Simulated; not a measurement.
Results of a calculation; reference values are marked as such.
Species: the uranium ion U85+. Configuration: [He] 2s2 2p3. Level of theory: Dirac Kohn-Sham, BLYP, spin-unpolarised, spherical densities, finite nucleus; open shells fill j = l - 1/2 first; Fermi nuclear charge, rms radius 5.8571 fm (a radial shooting solver on a logarithmic mesh with Libxc functionals).

Normalised radial functions P(r) = r R(r) (large component), r in bohr:

```
   r/bohr * 2p1/2 (the largest magnitude, 4.31, reaches the edge; | marks zero)
 0.001046 |  *
 0.001384 |  *
 0.001831 |   *
 0.002422 |     *
 0.003205 |       *
  0.00424 |          *
  0.00561 |             *
 0.007423 |                  *
 0.009822 |                         *
    0.013 |                                *
  0.01706 |                                        *
  0.02257 |                                                 *
  0.02986 |                                                      *
  0.03951 |                                                      *
  0.05228 |                                               *
  0.06917 |                                  *
  0.09153 |                  *
   0.1211 |       *
   0.1602 | *
```

2p1/2: eigenvalue -30476 eV, 0 radial nodes, <r> = 0.0444 bohr, 90 % of the charge inside 0.0750 bohr.

The calculation behind this needed 0.03 s (wall time) on one thread (processor not recorded).
